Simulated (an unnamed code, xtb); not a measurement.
One start relaxed at several levels (xtb for GFN2-xTB, else the unnamed code in def2-TZVP with def2 ECPs; the unnamed code runs restricted): Au2Cl2, start arrangement: one intended bridge.

```xyz
4

Au    -0.6722    -1.6349    -1.3617
Au     0.1683     0.1468     0.5137
Cl     0.8710     0.6277     2.7450
Cl    -0.3671     0.8606    -1.8969
```
Charge 0, spin multiplicity 1.

Bonds are judged by distance (1.2 times the sum of covalent radii, 1.32 for bridging hydrogen, 1.5 where pieces are held stiffly; atoms across a flat four-ring of two O, N, S or halogen bridges, and doubly bridged s-block atoms, are not joined).

```tsv
level	first stationary point	lowering from it (kcal/mol)	final structure	point group	Au–Au bonds (Å)	Au–Cl bonds (Å)	lowest mode (cm⁻¹)	rough cost (core-s, shared machine)
GFN2-xTB	minimum	0.0	network as at the start; planar, 4 bonds (1 Au with 2 neighbours, 1 Au with 3 neighbours, 1 Cl with 1 neighbour, 1 Cl with 2 neighbours)	Cs	2.739	2.225 to 2.395	51	-
PBE0-D3(BJ)	minimum	0.0	network as at the start; planar, 4 bonds (1 Au with 2 neighbours, 1 Au with 3 neighbours, 1 Cl with 1 neighbour, 1 Cl with 2 neighbours)	Cs	?	?	56	200
```

Estimate the withheld PBE0-D3(BJ) entries.


- PBE0-D3(BJ), Au–Au bonds (Å): 2.728
- PBE0-D3(BJ), Au–Cl bonds (Å): 2.238 to 2.382

Spin–orbit coupling is left out, which matters for heavy atoms.
GFN2-xTB: Another start of this set ends 1.18 kcal/mol lower at this level (planar, 4 bonds (2 Au with 2 neighbours, 2 Cl with 2 neighbours); D2h).
